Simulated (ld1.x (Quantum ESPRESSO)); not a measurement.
PBE RRKJ dataset for neptunium (Np), scalar-relativistic all-electron reference.

ld1.x (Quantum ESPRESSO) 7.5 was run on this input:

```
&input
   title='Np', zed=93., rel=1, dft='PBE', iswitch=3,
   config='[Rn] 5f4 6d1 7s2 7p0',
   nld=4, rlderiv=3.90, eminld=-6.0, emaxld=5.0, deld=0.02
 /
 &inputp
   pseudotype=2, tm=.false., rho0=0.01, lloc=0,
   nlcc=.true., new_core_ps=.true.,
   file_pseudopw='Np.UPF', file_wfcaegen='ae.wfc', file_wfcncgen='nc.wfc', file_beta='beta', file_chi='chi'
 /
4
6P  2  1   6.00   0.00  2.85  2.85  0.0
6D  3  2   1.00   0.00  3.60  3.60  0.0
5F  4  3   4.00   0.00  1.30  1.30  0.0
6S  1  0   2.00   0.00  2.45  2.45  0.0
 &test
   configts(1)='5f4 6s2 6p6 6d1 7s2 7p0'
 /
```

Command:

```bash
ld1.x < Np.in > Np.out
```

Output (shortened: banner, matrices, multipoles, cross overlaps and the repeated all-electron block are left out):

```
Program LD1 v.7.5
     --------------------------- All-electron run ----------------------------

     Np
     scalar relativistic calculation

     atomic number is 93.00
     dft =PBE   lsd =0 sic =0 latt =0  beta=0.20 tr2=1.0E-14
     Exchange-correlation= PBE
                           (   1   4   3   4   0   0   0)
     mesh =1293 r(mesh) = 101.23054 a.u. xmin = -7.00 dx = 0.01250
     1 Ry =  13.60569312 eV, c = 137.03599908

     n l     nl                  e(Ry)          e(Ha)          e(eV)
     1 0     1S 1( 2.00)     -8763.2588     -4381.6294   -119230.2104
     2 0     2S 1( 2.00)     -1645.3443      -822.6721    -22386.0492
     2 1     2P 1( 6.00)     -1360.5924      -680.2962    -18511.8033
     3 0     3S 1( 2.00)      -416.9706      -208.4853     -5673.1740
     3 1     3P 1( 6.00)      -338.1886      -169.0943     -4601.2907
     4 0     4S 1( 2.00)      -107.0255       -53.5127     -1456.1559
     4 1     4P 1( 6.00)       -81.3194       -40.6597     -1106.4069
     3 2     3D 1(10.00)      -271.2722      -135.6361     -3690.8458
     5 0     5S 1( 2.00)       -23.9605       -11.9803      -325.9997
     5 1     5P 1( 6.00)       -15.9759        -7.9879      -217.3626
     4 2     4D 1(10.00)       -55.9317       -27.9659      -760.9898
     6 0     6S 1( 2.00)        -3.6717        -1.8358       -49.9559
     5 2     5D 1(10.00)        -7.6921        -3.8461      -104.6570
     4 3     4F 1(14.00)       -29.1656       -14.5828      -396.8181
     6 1     6P 1( 6.00)        -1.7634        -0.8817       -23.9921
     5 3     5F 1( 4.00)        -0.3140        -0.1570        -4.2716
     6 2     6D 1( 1.00)        -0.1663        -0.0832        -2.2628
     7 0     7S 1( 2.00)        -0.3163        -0.1582        -4.3040
     7 1     7P 1( 0.00)        -0.0836        -0.0418        -1.1370

     final scf error:  3.7E-15 reached in  29 iterations

     Etot =  -57534.656645 Ry,  -28767.328322 Ha, -782798.882247 eV

     Ekin =   68082.823041 Ry,   34041.411520 Ha,  926313.997242 eV
     Encl = -146020.578574 Ry,  -73010.289287 Ha,-1986711.181723 eV
     Eh   =   21365.428002 Ry,   10682.714001 Ha,  290691.456838 eV
     Exc  =    -962.329114 Ry,    -481.164557 Ha,  -13093.154604 eV

     normalization and overlap integrals

     s(1S/1S) =  1.000000  <r> =   0.0134  <r2> =    0.0003  r(max) =   0.0080
     s(2S/2S) =  1.000000  <r> =   0.0563  <r2> =    0.0038  r(max) =   0.0476
     s(2P/2P) =  1.000000  <r> =   0.0527  <r2> =    0.0034  r(max) =   0.0410
     s(3S/3S) =  1.000000  <r> =   0.1454  <r2> =    0.0242  r(max) =   0.1343
     s(3P/3P) =  1.000000  <r> =   0.1500  <r2> =    0.0261  r(max) =   0.1377
     s(4S/4S) =  1.000000  <r> =   0.3145  <r2> =    0.1116  r(max) =   0.2989
     s(4P/4P) =  1.000000  <r> =   0.3394  <r2> =    0.1307  r(max) =   0.3222
     s(3D/3D) =  1.000000  <r> =   0.1365  <r2> =    0.0218  r(max) =   0.1127
     s(5S/5S) =  1.000000  <r> =   0.6526  <r2> =    0.4757  r(max) =   0.6172
     s(5P/5P) =  1.000000  <r> =   0.7355  <r2> =    0.6068  r(max) =   0.6907
     s(4D/4D) =  1.000000  <r> =   0.3520  <r2> =    0.1425  r(max) =   0.3222
     s(6S/6S) =  1.000000  <r> =   1.4359  <r2> =    2.3029  r(max) =   1.3230
     s(5D/5D) =  1.000000  <r> =   0.8615  <r2> =    0.8425  r(max) =   0.7826
     s(4F/4F) =  1.000000  <r> =   0.3473  <r2> =    0.1411  r(max) =   0.2808
     s(6P/6P) =  1.000000  <r> =   1.7809  <r2> =    3.5731  r(max) =   1.5760
     s(5F/5F) =  1.000000  <r> =   1.4110  <r2> =    2.5062  r(max) =   1.0176
     s(6D/6D) =  1.000000  <r> =   3.2514  <r2> =   12.7934  r(max) =   2.3511
     s(7S/7S) =  1.000000  <r> =   3.9993  <r2> =   18.1107  r(max) =   3.4209
     s(7P/7P) =  1.000000  <r> =   6.0804  <r2> =   42.5992  r(max) =   4.9155

     ------------------------ End of All-electron run ------------------------

     --------------------- Generating NC pseudopotential ---------------------

      Generating local pot.: lloc=0, matching radius rcloc =   2.4500

      Computing core charge for nlcc:

       r > 1.08 : true rho core
      Core charge pseudized with two Bessel functions
      Integrated core pseudo-charge :  30.41

      Wfc   6P  rcut= 2.836  Estimated cut-off energy=       23.04 Ry
      This function has    0 nodes for 0 < r <    2.836

      Wfc   6D  rcut= 3.642  Estimated cut-off energy=       17.63 Ry
      This function has    0 nodes for 0 < r <    3.642

      Wfc   5F  rcut= 1.307  Estimated cut-off energy=      172.22 Ry
      This function has    0 nodes for 0 < r <    1.307

     ------------------- End of pseudopotential generation -------------------

     Computing logarithmic derivative in   3.90075
     Message from routine compute phi:
     negative determinant

      ld=  -0.108001 f2ae -0.157888 faenor  0.471066

       Warning: n=4, l=3 expected 0 nodes, found 1
       Setting wfc to zero for this iteration
       (This warning will only be printed once per wavefunction)

       Warning: n=2, l=1 expected 0 nodes, found 1
       Setting wfc to zero for this iteration
       (This warning will only be printed once per wavefunction)

     Computing logarithmic derivative in   3.90075
     Computing the partial wave expansion
       no projector for channel:   0
     R is outside the sphere for l=    1 j= 0.00
     R is outside the sphere for l=    2 j= 0.00
     R is outside the sphere for l=    3 j= 0.00

     ---------------------- Testing the pseudopotential ----------------------

     Np
     scalar relativistic calculation

     atomic number is 93.00   valence charge is 15.00
     dft =PBE   lsd =0 sic =0 latt =0  beta=0.20 tr2=1.0E-14
     mesh =1293 r(mesh) = 101.23054 xmin = -7.00 dx = 0.01250

     n l     nl             e AE (Ry)        e PS (Ry)    De AE-PS (Ry)
     4 3     5F   1( 4.00)       -0.31396       -0.22629       -0.08767  !
     1 0     6S   1( 2.00)       -3.67169       -3.58268       -0.08901  !
     2 1     6P   1( 6.00)       -1.76339       -1.69581       -0.06758  !
     3 2     6D   1( 1.00)       -0.16632       -0.13573       -0.03058  !
     2 0     7S   1( 2.00)       -0.31634       -0.44536        0.12903  !
     3 1     7P   1( 0.00)       -0.08357       -0.08202       -0.00155

     eps = 5.5E-15  iter = 30

     Etot =  -57534.656645 Ry,  -28767.328322 Ha, -782798.882247 eV
     Etotps =  -211.427194 Ry,    -105.713597 Ha,   -2876.613514 eV

     Ekin =      62.405947 Ry,      31.202974 Ha,     849.076166 eV
     Encl =    -250.272463 Ry,    -125.136232 Ha,   -3405.130330 eV
     Ehrt =     109.355803 Ry,      54.677902 Ha,    1487.861498 eV
     Ecxc =    -106.655677 Ry,     -53.327839 Ha,   -1451.124413 eV
     (Ecc =     -85.442165 Ry,     -42.721083 Ha,   -1162.499882 eV)
     Epseu=     -26.260804 Ry,     -13.130402 Ha,    -357.296434 eV

     ---------------------- End of pseudopotential test ----------------------
```

An occupied level of the Bessel-basis test differs from the generator's by 0.05 Ry, so cutoffs and ghosts were not judged. The potential misses its own reference levels by up to 1.8 eV, so it is not fit for use. ld1.x takes every shell without a wave as core, so the model core holds the 7s electrons as well and exchange and correlation see them twice. This cancels in the reference configuration, but the file is broken for other ones, and its errors say nothing about a proper core correction.

Generation and configuration tests took about 8.1 s on one core of a shared server CPU.

Transferability test of the new file with ld1.x, input:

```
&input
   title='Np', zed=93., rel=1, dft='PBE', iswitch=2,
   config='[Rn] 5f4 6d1 7s2 7p0'
 /
 &test
   file_pseudo='Np.UPF', nconf=8,
   configts(1)='5f4 6s2 6p6 6d1 7s2 7p0',
   configts(2)='5f4 6s2 6p6 6d1 7s1 7p0',
   configts(3)='5f4 6s2 6p6 6d1 7s0 7p0',
   configts(4)='5f4 6s2 6p6 6d0 7s0 7p0',
   configts(5)='5f3 6s2 6p6 6d2 7s1 7p0',
   configts(6)='5f4 6s2 6p6 6d2 7s0 7p0',
   configts(7)='5f4 6s2 6p6 6d0 7s2 7p0',
   configts(8)='5f5 6s2 6p6 6d0 7s1 7p0'
 /
```

```bash
ld1.x < Np.test.in > Np.test.out
```

Pseudopotential blocks of its output, shortened (energy terms left out; the distinct warnings before each block abridged to one line each):

```
     Warning: convergence not achieved
     Warning: n=1, l=0 expected 0 nodes, found 1
     Warning: n=2, l=0 expected 1 nodes, found 0
     Warning: n=2, l=1 expected 0 nodes, found 1
     ---------------------- Testing the pseudopotential ----------------------

     n l     nl             e AE (Ry)        e PS (Ry)    De AE-PS (Ry)
     4 3     5F   1( 4.00)       -0.31396       -0.00000       -0.31396  !
     1 0     6S   1( 2.00)       -3.67169       -0.00000       -3.67169  !
     2 1     6P   1( 6.00)       -1.76339       -0.00026       -1.76313  !
     3 2     6D   1( 1.00)       -0.16632       -0.00000       -0.16632  !
     2 0     7S   1( 2.00)       -0.31634       -0.00000       -0.31634  !
     3 1     7P   1( 0.00)       -0.08357       -0.08357        0.00000

     eps = 8.3E-03  iter =201

     Etot =  -57534.656645 Ry,  -28767.328322 Ha, -782798.882248 eV
     Etotps =   -90.549191 Ry,     -45.274595 Ha,   -1231.984505 eV

     ---------------------- End of pseudopotential test ----------------------

          ---------------------- Testing the pseudopotential ----------------------

     n l     nl             e AE (Ry)        e PS (Ry)    De AE-PS (Ry)
     4 3     5F   1( 4.00)       -0.76562       -1.03175        0.26613  !
     1 0     6S   1( 2.00)       -4.12581       -4.39674        0.27093  !
     2 1     6P   1( 6.00)       -2.21714       -2.47992        0.26278  !
     3 2     6D   1( 1.00)       -0.58028       -0.79532        0.21504  !
     2 0     7S   1( 1.00)       -0.69420       -0.38724       -0.30696  !
     3 1     7P   1( 0.00)       -0.39521       -0.51377        0.11856  !

     eps = 3.2E-15  iter = 22

     Etot =  -57534.155638 Ry,  -28767.077819 Ha, -782792.065701 eV
     Etotps =  -210.078995 Ry,    -105.039498 Ha,   -2858.270338 eV
     dEtot_ae =       0.501007 Ry
     dEtot_ps =    -119.529804 Ry,   Delta E=     120.030811 Ry

     ---------------------- End of pseudopotential test ----------------------

          ---------------------- Testing the pseudopotential ----------------------

     n l     nl             e AE (Ry)        e PS (Ry)    De AE-PS (Ry)
     4 3     5F   1( 4.00)       -1.28664       -1.40374        0.11710  !
     1 0     6S   1( 2.00)       -4.65089       -4.76941        0.11852  !
     2 1     6P   1( 6.00)       -2.73816       -2.84524        0.10708  !
     3 2     6D   1( 1.00)       -1.05191       -1.14300        0.09109  !
     2 0     7S   1( 0.00)       -1.11490       -0.63675       -0.47816  !
     3 1     7P   1( 0.00)       -0.75201       -0.86404        0.11203  !

     eps = 2.5E-15  iter = 12

     Etot =  -57533.254965 Ry,  -28766.627482 Ha, -782779.811420 eV
     Etotps =  -209.569280 Ry,    -104.784640 Ha,   -2851.335317 eV
     dEtot_ae =       1.401680 Ry
     dEtot_ps =    -119.020089 Ry,   Delta E=     120.421769 Ry

     ---------------------- End of pseudopotential test ----------------------

          ---------------------- Testing the pseudopotential ----------------------

     n l     nl             e AE (Ry)        e PS (Ry)    De AE-PS (Ry)
     4 3     5F   1( 4.00)       -1.98956       -2.10790        0.11835  !
     1 0     6S   1( 2.00)       -5.36253       -5.48086        0.11834  !
     2 1     6P   1( 6.00)       -3.42899       -3.54189        0.11290  !
     3 2     6D   1( 0.00)       -1.65616       -1.75907        0.10290  !
     2 0     7S   1( 0.00)       -1.63326       -1.03967       -0.59360  !
     3 1     7P   1( 0.00)       -1.18579       -1.35053        0.16474  !

     eps = 4.1E-15  iter = 12

     Etot =  -57531.906397 Ry,  -28765.953199 Ha, -782761.463220 eV
     Etotps =  -208.122952 Ry,    -104.061476 Ha,   -2831.657012 eV
     dEtot_ae =       2.750248 Ry
     dEtot_ps =    -117.573761 Ry,   Delta E=     120.324009 Ry

     ---------------------- End of pseudopotential test ----------------------

          ---------------------- Testing the pseudopotential ----------------------

     n l     nl             e AE (Ry)        e PS (Ry)    De AE-PS (Ry)
     4 3     5F   1( 3.00)       -1.01293       -1.27076        0.25782  !
     1 0     6S   1( 2.00)       -4.34814       -4.62546        0.27732  !
     2 1     6P   1( 6.00)       -2.38511       -2.64638        0.26127  !
     3 2     6D   1( 2.00)       -0.65678       -0.86557        0.20879  !
     2 0     7S   1( 1.00)       -0.73553       -0.40536       -0.33017  !
     3 1     7P   1( 0.00)       -0.41459       -0.53897        0.12438  !

     eps = 4.7E-15  iter = 21

     Etot =  -57533.882618 Ry,  -28766.941309 Ha, -782788.351076 eV
     Etotps =  -209.759925 Ry,    -104.879963 Ha,   -2853.929172 eV
     dEtot_ae =       0.774027 Ry
     dEtot_ps =    -119.210734 Ry,   Delta E=     119.984761 Ry

     ---------------------- End of pseudopotential test ----------------------

          ---------------------- Testing the pseudopotential ----------------------

     n l     nl             e AE (Ry)        e PS (Ry)    De AE-PS (Ry)
     4 3     5F   1( 4.00)       -0.67723       -0.78066        0.10343  !
     1 0     6S   1( 2.00)       -4.03271       -4.13950        0.10679  !
     2 1     6P   1( 6.00)       -2.13186       -2.22388        0.09202  !
     3 2     6D   1( 2.00)       -0.52275       -0.59404        0.07128  !
     2 0     7S   1( 0.00)       -0.65142       -0.29537       -0.35605  !
     3 1     7P   1( 0.00)       -0.36827       -0.43841        0.07014  !

     eps = 9.0E-15  iter = 21

     Etot =  -57534.034414 Ry,  -28767.017207 Ha, -782790.416364 eV
     Etotps =  -210.431159 Ry,    -105.215579 Ha,   -2863.061770 eV
     dEtot_ae =       0.622231 Ry
     dEtot_ps =    -119.881968 Ry,   Delta E=     120.504199 Ry

     ---------------------- End of pseudopotential test ----------------------

          ---------------------- Testing the pseudopotential ----------------------

     n l     nl             e AE (Ry)        e PS (Ry)    De AE-PS (Ry)
     4 3     5F   1( 4.00)       -0.86282       -1.28321        0.42039  !
     1 0     6S   1( 2.00)       -4.22773       -4.65519        0.42746  !
     2 1     6P   1( 6.00)       -2.30967       -2.73527        0.42560  !
     3 2     6D   1( 0.00)       -0.64299       -0.64299        0.00000
     2 0     7S   1( 2.00)       -0.74058       -0.46138       -0.27919  !
     3 1     7P   1( 0.00)       -0.42471       -0.55212        0.12741  !

     eps = 1.3E-15  iter = 22

     Etot =  -57534.261337 Ry,  -28767.130668 Ha, -782793.503808 eV
     Etotps =  -209.610275 Ry,    -104.805138 Ha,   -2851.893080 eV
     dEtot_ae =       0.395308 Ry
     dEtot_ps =    -119.061084 Ry,   Delta E=     119.456392 Ry

     ---------------------- End of pseudopotential test ----------------------

          ---------------------- Testing the pseudopotential ----------------------

     n l     nl             e AE (Ry)        e PS (Ry)    De AE-PS (Ry)
     4 3     5F   1( 5.00)       -0.54219       -0.81656        0.27437  !
     1 0     6S   1( 2.00)       -3.91379       -4.18443        0.27063  !
     2 1     6P   1( 6.00)       -2.05359       -2.32181        0.26822  !
     3 2     6D   1( 0.00)       -0.50449       -0.65584        0.15135  !
     2 0     7S   1( 1.00)       -0.64802       -0.37015       -0.27787  !
     3 1     7P   1( 0.00)       -0.37132       -0.48272        0.11140  !

     eps = 9.2E-15  iter = 20

     Etot =  -57534.268151 Ry,  -28767.134075 Ha, -782793.596517 eV
     Etotps =  -210.240466 Ry,    -105.120233 Ha,   -2860.467261 eV
     dEtot_ae =       0.388494 Ry
     dEtot_ps =    -119.691275 Ry,   Delta E=     120.079769 Ry

     ---------------------- End of pseudopotential test ----------------------
```
